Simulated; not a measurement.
Rg, 111 electrons, occupied as [Rn] 5f14 6d10 7s1 (a chosen configuration; the ground configuration is not known).

Method: Dirac Kohn-Sham, PBE, spin-unpolarised, spherical densities, point nucleus; computed with a radial shooting solver on a logarithmic mesh with Libxc functionals.

Energy parts (hartree):
| part | energy |
|---|---|
| total | -46346.5389 |
| kinetic | 67042.9203 |
| electron-nucleus | -129256.8657 |
| Hartree | 16560.6722 |
| exchange-correlation | -693.2657 |

Orbitals (lengths in bohr, moments of r in powers of bohr; r(90%) holds 90 % of the orbital's charge):
orbital	occ.	eigenvalue (hartree)	r(90%)
1s1/2	2	-6914.822	0.0189
2s1/2	2	-1398.794	0.0658
2p1/2	2	-1353.939	0.0558
2p3/2	4	-973.3529	0.0735
3s1/2	2	-373.1934	0.161
3p1/2	2	-353.4293	0.154
3p3/2	4	-261.5591	0.186
3d3/2	4	-233.8992	0.165
3d5/2	6	-218.1271	0.173
4s1/2	2	-105.7391	0.333
4p1/2	2	-96.50292	0.332
4p3/2	4	-70.43791	0.392
4d3/2	4	-57.03233	0.388
4d5/2	6	-52.81116	0.404
4f5/2	6	-35.20720	0.387
4f7/2	8	-33.97079	0.394
5s1/2	2	-26.95204	0.648
5p1/2	2	-22.93760	0.666
5p3/2	4	-15.54702	0.786
5d3/2	4	-9.97369	0.849
5d5/2	6	-8.92940	0.886
5f5/2	6	-2.40226	1.09
5f7/2	8	-2.18855	1.12
6s1/2	2	-4.64020	1.34
6p1/2	2	-3.24443	1.45
6p3/2	4	-1.76719	1.82
6d3/2	4	-0.29894	2.71
6d5/2	6	-0.19907	3.04
7s1/2	1	-0.31434	3.78
7p1/2	0	-0.08690	5.56

The highest occupied level is 6d5/2 at -5.417 eV. Summed over all electrons, <r^2> = 78.82 bohr^2, which gives a Langevin (diamagnetic) susceptibility term of -62.4 x 10^-6 cm^3/mol. The density falls to 0.001 e/bohr^3 at r = 4.37 bohr.

Timing: the run behind this took 0.28 s on one thread (processor not recorded).
